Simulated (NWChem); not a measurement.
System: AlNH6; SMILES of its parts N.[AlH3]

```xyz
8

Al     0.0000     0.0000    -0.8114
H      1.1200     1.1200    -1.0698
H      0.4099    -1.5299    -1.0698
H     -1.5299     0.4099    -1.0698
N      0.0000     0.0000     1.2784
H     -0.6726    -0.6726     1.6476
H     -0.2462     0.9188     1.6476
H      0.9188    -0.2462     1.6476
```
Atoms are numbered in this order, from 1.

Computed with NWChem. The geometry was optimised at B3LYP/6-31G* (spherical d). GIAO values for the isolated, static molecule; σ is the absolute isotropic shielding.

**Question.** Estimate the computed values for B3LYP/cc-pVTZ. Quantities: σ Al1 (ppm); σ H2 (ppm); σ N5 (ppm); σ H6 (ppm).

**Answer.** The σ Al1 (ppm) is 419.2 and the σ H2 (ppm) comes out as 27.46. The σ N5 (ppm) comes out as 235.2 and the σ H6 (ppm) is 29.68.
